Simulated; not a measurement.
Reactions of `C=CB(S)Cl`.

Calculated with an electronic-structure code (gas phase, PBE0-D4/def2-TZVP geometries, no zero-point term in ΔE). CBS: MP2 limit from def2 TZ/QZ plus the TZ coupled-cluster correction, frozen cores. This one scheme is used for every species. Functionals use def2-TZVPP. For Se outer-core shells are correlated without core-valence functions, which leaves a few kJ/mol of doubt a bond. Scalar relativity is left out up to krypton. Each species was taken in one conformer, which may not be the lowest.

| reaction | MP2/CBS(def2) (eV) | B2PLYP (eV) | CCSD(T)/CBS(def2) (eV) |
| --- | --- | --- | --- |
| `C=CB(S)Cl` + `C=O` → `O=CB(S)Cl` + `C=C` | 0.39 | 0.33 | 0.34 |
| `C=CB(S)Cl` + `O[Si](F)(F)F` → `C=CO[Si](F)(F)F` + `SBCl` | 1.08 | 0.93 | 0.99 |
| `C=CB(S)Cl` + H₂ → `SBCl` + `C=C` | 0.13 | -0.02 | 0.04 |
| `C=CB(S)Cl` + `CC[SeH]` → `C=C[Se]CC` + `SBCl` | 0.49 | 0.53 | 0.52 |
| `C=CB(S)Cl` + `FCOC(F)(F)F` → `FB(S)Cl` + `C=CCOC(F)(F)F` | -1.47 | -1.44 | -1.45 |
| `C=CB(S)Cl` + `CC(C)O[SiH2]Cl` → `CC(C)OB(S)Cl` + `C=C[SiH2]Cl` | 0.00 | -0.02 | -0.03 |
| `C=CB(S)Cl` + H₂S → `SB(S)Cl` + `C=C` | -0.44 | -0.41 | -0.41 |
| `C=CB(S)Cl` + `CC(O)F` → `C=CBCl` + `CC(O)(F)S` | 1.29 | 1.26 | 1.25 |

Largest T1 diagnostic: 0.015, for `C=O`.

Wall times of runs on species here: PBE0-D4/def2-TZVP vibrational analysis (14 runs), 0.15 s to 3.9 min each. They ran on 2 to 4 threads of various AMD EPYC, Arm Neoverse and Intel Xeon processors (where recorded). Some shared hosts; development build.
